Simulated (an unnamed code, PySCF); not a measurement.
Reaction 2 R1 → P1, each structure at its B3LYP-D3(BJ)/def2-TZVP stationary point, reached from a drawn start (curvature not checked).
R1: H2O (SMILES O), charge 0, multiplicity 1.
P1, H4O2 (SMILES O.O) (charge 0, multiplicity 1):
```xyz
6

O     -1.085    -0.213     0.571
H     -1.464     0.639     0.813
H     -1.687    -0.591    -0.079
O      1.444     0.279    -0.753
H      0.638     0.067    -0.254
H      2.155    -0.182    -0.297
```

P less R. No zero-point or thermal terms. One arrangement of each flexible species, with no search for the lowest. No counterpoise correction.

Cores are frozen in the correlated methods. CBS: X⁻³ extrapolation of the correlation energy, Hartree–Fock from the larger set.

Run with the unnamed code with Gaussian orbitals; PySCF for the D3/D4 terms. All values are computed, each at the level named.

PBE/def2-TZVPPD gives -21.2 kJ/mol for the reaction energy.

Q: Predict the shift from PBE, with its sign, for: PBE-D3(BJ)/def2-TZVPPD, r2SCAN/def2-TZVPPD, PBE0/def2-TZVPPD, wB97M-V/def2-TZVPPD, B2PLYP/def2-TZVPPD, MP2/CBS(aug-cc-pVTZ, aug-cc-pVQZ), CCSD(T)/CBS(aug-cc-pVTZ, aug-cc-pVQZ).

A: PBE-D3(BJ)/def2-TZVPPD -1.7; r2SCAN/def2-TZVPPD -0.4; PBE0/def2-TZVPPD 0.4; wB97M-V/def2-TZVPPD 0.3; B2PLYP/def2-TZVPPD 1.2; MP2/CBS(aug-cc-pVTZ, aug-cc-pVQZ) 0.1; CCSD(T)/CBS(aug-cc-pVTZ, aug-cc-pVQZ) 0.2 kJ/mol. 5 of 7 lie above PBE; the widest gap is to PBE-D3(BJ)/def2-TZVPPD.
